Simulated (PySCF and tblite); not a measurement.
5 regioisomers of C8H3F4N:

| isomer | SMILES |
| --- | --- |
| A | [N:1]#[C:2][c:3]1[cH:4][c:5]([F:6])[cH:7][c:8]([C:9]([F:10])([F:11])[F:12])[cH:13]1 |
| B | [N:1]#[C:2][c:3]1[c:4]([F:5])[cH:6][cH:7][cH:8][c:9]1[C:10]([F:11])([F:12])[F:13] |
| C | [N:1]#[C:2][c:3]1[cH:4][cH:5][c:6]([F:7])[c:8]([C:9]([F:10])([F:11])[F:12])[cH:13]1 |
| D | [N:1]#[C:2][c:3]1[cH:4][c:5]([F:6])[cH:7][cH:8][c:9]1[C:10]([F:11])([F:12])[F:13] |
| E | [N:1]#[C:2][c:3]1[cH:4][c:5]([C:6]([F:7])([F:8])[F:9])[cH:10][cH:11][c:12]1[F:13] |

Each isomer is a Boltzmann average at 298.15 K over at most 4 conformers: GFN2-xTB geometries, energies PBE0/6-31G* (D3(BJ) added where defined), GIAO shieldings PBE0/6-31G*, GFN2-xTB thermal terms. Programs: PySCF with density fitting and tblite.

Question: What shifts does each isomer give (ppm)?

Answer: 
A: ¹H (against TMS): 7.77 (H13, 1H), 7.52 (H7, 1H), 7.43 (H4, 1H). ¹³C (against TMS): 158.1 (C5), 131.4 (C8), 124.9 (C9), 121.9 (C13), 118.9 (C4), 114.2 (C7), 111.7 (C3), 107.6 (C2). ¹⁹F (against CFCl3): -79.0 (F10/F11/F12), -103.9 (F6). ¹⁵N (against NH3): 274.6 (N1).

B: ¹H (against TMS): 7.74 (H7, 1H), 7.58 (H8, 1H), 7.27 (H6, 1H). ¹³C (against TMS): 161.5 (C4), 134.0 (C9), 127.6 (C7), 124.6 (C10), 117.0 (C8), 115.0 (C6), 102.4 (C2), 99.1 (C3). ¹⁹F (against CFCl3): -78.4 (F11/F12/F13), -96.5 (F5). ¹⁵N (against NH3): 292.9 (N1).

C: ¹H (against TMS): 7.98 (H13, 1H), 7.94 (H4, 1H), 7.19 (H5, 1H). ¹³C (against TMS): 158.5 (C6), 132.9 (C4), 128.6 (C13), 124.2 (C9), 119.2 (C8), 113.9 (C5), 107.8 (C2), 104.7 (C3). ¹⁹F (against CFCl3): -78.1 (F10/F11/F12), -96.3 (F7). ¹⁵N (against NH3): 272.1 (N1).

D: ¹H (against TMS): 7.88 (H8, 1H), 7.42 (H4, 1H), 7.27 (H7, 1H). ¹³C (against TMS): 159.3 (C5), 127.6 (C9), 124.8 (C10), 124.5 (C8), 118.5 (C4), 114.9 (C7), 110.9 (C3), 105.7 (C2). ¹⁹F (against CFCl3): -78.3 (F11/F12/F13), -101.0 (F6). ¹⁵N (against NH3): 285.2 (N1).

E: ¹H (against TMS): 8.04 (H4, 1H), 7.96 (H10, 1H), 7.19 (H11, 1H). ¹³C (against TMS): 161.9 (C12), 129.3 (C4), 126.8 (C10), 125.2 (C6), 124.5 (C5), 113.1 (C11), 104.4 (C2), 100.1 (C3). ¹⁹F (against CFCl3): -78.7 (F7/F8/F9), -94.1 (F13). ¹⁵N (against NH3): 281.8 (N1).

Unscaled ¹⁹F and ¹⁵N shifts at such levels can be off by tens of ppm; differences between conformers or isomers are more reliable. Shifts are unscaled: against experiment ¹³C can be off by 15 ppm or more and ¹H by 0.8 ppm.


¹⁵N shifts are against a computed isolated NH3 molecule, about 20 ppm from the liquid.

Time and hardware: the run behind this (16 atoms in its input) needed 4.4 min of wall time on one thread of Arm Neoverse V1, with a peak memory of 0.89 GiB. The host was shared, so the time is rough.
